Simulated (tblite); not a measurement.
C5H15NSi.
Z-matrix (Å and degrees, GFN2-xTB geometry), rows numbered from 1:
```
C 
C   1  1.5296
C   2  1.5296  1  108.78
C   2  1.5291  1  108.93  3  -118.55
Si  2  1.9162  1  110.31  3   121.33
C   5  1.9096  2  112.05  1   -52.48
N   6  1.4594  5  110.55  2   -58.01
H   1  1.0901  2  110.45  3    61.60
H   1  1.0886  2  110.97  3  -178.59
H   1  1.0872  2  110.51  3   -58.02
H   3  1.0885  2  110.76  1  -177.02
H   3  1.0904  2  110.42  1   -57.38
H   3  1.0872  2  110.47  1    62.75
H   4  1.0878  2  110.92  1   -59.65
H   4  1.0879  2  110.79  1  -179.74
H   4  1.0900  2  110.48  1    60.38
H   5  1.4715  2  109.42  1  -172.80
H   5  1.4707  2  110.04  1    67.42
H   6  1.1009  5  109.42  2   177.11
H   6  1.0917  5  110.32  2    60.53
H   7  1.0160  6  110.62  5   179.57
H   7  1.0144  6  109.75  5   -62.14
```

Computed values, GFN2-xTB/tblite, gas phase, harmonic and unscaled. Errors from tens to a few hundred cm⁻¹ against measured bands are possible. Modes of hydrogen on silicon can be 10 to 20 % off. One conformer, not necessarily the lowest.

Harmonic wavenumbers (cm⁻¹): 36.2, 90.2, 135.8, 212.4, 220.7, 231.0, 268.7, 269.7, 292.6, 301.2, 359.7, 372.8, 394.0, 498.2, 600.3, 609.6, 669.1, 731.2, 771.4, 803.1, 893.6, 962.5, 967.2, 974.0, 975.5, 1035.9, 1037.4, 1080.8, 1102.9, 1224.7, 1225.0, 1238.5, 1251.3, 1332.2, 1408.1, 1411.1, 1431.5, 1487.8, 1499.0, 1500.9, 1502.8, 1512.9, 1515.6, 1519.1, 1574.7, 2193.5, 2204.6, 2829.8, 2970.1, 2993.9, 2995.9, 3001.9, 3016.6, 3020.6, 3025.5, 3031.2, 3037.0, 3042.7, 3366.8, 3406.2.

A = 3025, B = 1387, C = 1261 MHz; mass 117.097 u (most abundant isotopes); point group C1, symmetry number 1.

Question: What is the zero-point energy?

Answer: ½Σν̃ = 41835 cm⁻¹ = 500.45 kJ/mol.

Question: Give the ideal-gas entropy at 500 K and 1 bar in the rigid-rotor, harmonic-oscillator model (classical rotation).

Answer: Translation 179.00, rotation 125.69, vibration 223.57: S = 528.3 J/(mol K).

Question: And Cp and H(500 K) − H(0)?

Answer: Cp = 260.26 J/(mol K), of which vibrations give 227.01 (their classical limit is 60 R = 498.9); H(500 K) − H(0) = 75.38 kJ/mol without the zero-point energy, 58.75 from vibrations.

Question: Blend soft modes into free rotors: weight 1/[1 + (100 cm⁻¹/ν̃)⁴] for the oscillator and the rest for a rotor with moment μB/(μ + B), μ = h/(8π²ν), B = 10⁻⁴⁴ kg m². What vibrational entropy results?

Answer: 210.94 J/(mol K) in place of 223.57, which changes −T·S at 500 K by +6.32 kJ/mol.

Question: How do the functions run with temperature in this model?

Answer: 
| T (K) | S (J/(mol K)) | Cp (J/(mol K)) | H − H(0) (kJ/mol) | G − H(0) (kJ/mol) | ln q(vib) |
| --- | --- | --- | --- | --- | --- |
| 100 | 283.9 | 79.9 | 5.28 | -23.11 | 1.59 |
| 200 | 355.8 | 131.0 | 15.94 | -55.22 | 4.22 |
| 300 | 417.6 | 176.9 | 31.34 | -93.94 | 7.06 |
| 800 | 670.9 | 346.8 | 167.46 | -369.28 | 20.99 |
| 1000 | 752.8 | 386.3 | 240.96 | -511.81 | 26.14 |

q(vib) and H(0) count from the zero-point level.

Question: Which modes carry the vibrational entropy at 500 K?

Answer: 36.2 cm⁻¹: 27.12; 90.2 cm⁻¹: 19.55; 135.8 cm⁻¹: 16.18; 212.4 cm⁻¹: 12.54; 220.7 cm⁻¹: 12.23; 231.0 cm⁻¹: 11.86 J/(mol K); the other 54 give 124.09 together.

Question: What must be added to the electronic energy to get the Gibbs energy at 500 K and 1 bar?

Answer: ZPE + [H(500 K) − H(0)] − T·S = 500.45 + 75.38 − 264.13 = 311.70 kJ/mol.

Hindered rotation and anharmonicity are outside this model. Other conformers, if any are populated, would add a mixing term that is left out. The structure is chiral; the term R ln 2 for an equal mix with its mirror image is left out.

Run time: the GFN2-xTB harmonic vibrations run behind this (22 atoms in its input) took 1.5 s of wall time on one thread of Arm Neoverse N1. The host was shared with other jobs.
